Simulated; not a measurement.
Polarisabilities and homonuclear dispersion coefficients (atomic units). Code: a radial shooting solver on a logarithmic mesh with Libxc functionals. Model: scalar-relativistic Kohn-Sham, LB94 model potential, spin-polarised, spherical densities, finite nucleus; open shells are filled with parallel spins first (spin-orbit coupling, left out, can overturn this in heavy ions); Fermi nuclear charge, rms radius of each element as measured or else 0.836 A^(1/3) + 0.57 fm. Response by self-consistent Sternheimer equations with the Hartree and adiabatic LDA kernel, the relativistic mass of each level held fixed and spin-orbit coupling left out. For heavy and open-shell atoms this level of theory can miss by tens of per cent. "Uncoupled" leaves out the induced potential. Quadrupole and octupole values are given only where no p, d or f shell is open.

species      configuration  alpha1 (bohr^3)  alpha1, uncoupled  alpha2 (bohr^5)  alpha3 (bohr^7)     C6     C8  recommended alpha1
W        [Xe] 4f14 5d4 6s2            54.81              110.8                -                -  623.6      -           68 +/- 15
Ca2+                  [Ar]            3.392              5.338            7.574            35.48  11.34  145.4                   -
Am2+              [Rn] 5f7            13.31              33.63                -                -      -      -                   -
Mn3+              [Ar] 3d4            1.993              2.531                -                -  5.019      -                   -
Mo3+              [Kr] 4d3            5.792              8.266                -                -  26.14      -                   -
Si            [Ne] 3s2 3p2            39.95              58.95                -                -  321.9      -        37.3 +/- 0.7
Po                [Hg] 6p4            42.10              66.43                -                -      -      -            44 +/- 4

Recommended values: Schwerdtfeger and Nagle, table of static dipole polarisabilities (2023 update), measured or computed.

Run times: 7 timed runs behind this needed 0.42 to 4.3 s of wall time each (median 0.85 s), on one thread (processor not recorded).
